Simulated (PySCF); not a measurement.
Computed with M06-2X/def2-TZVP // B3LYP-D3(BJ)/def2-SVP (PySCF). Isolated molecules, 0 K electronic values unless said otherwise. One relaxed conformer stands for a flexible species; it need not be the lowest. Excitations are Tamm–Dancoff values on a coarser integration grid. The basis has no diffuse functions, so Rydberg states are missing or too high.

Reference species (SMILES): `Bc1cnc2ccccc2c1` (neutral, multiplicity 1).

```
Quantity              Result
-------------------  -------
T1 excitation (TDA)  3.22 eV
S1–T1 gap (TDA)      0.99 eV
```

Changed species: `Bc1ccc2ccccc2n1`.

Predict the effect on the T1 excitation (TDA) and S1–T1 gap (TDA).

the T1 excitation (TDA) falls by 0.20 eV, to 3.02 eV; the S1–T1 gap (TDA) falls by 0.51 eV, to 0.48 eV.
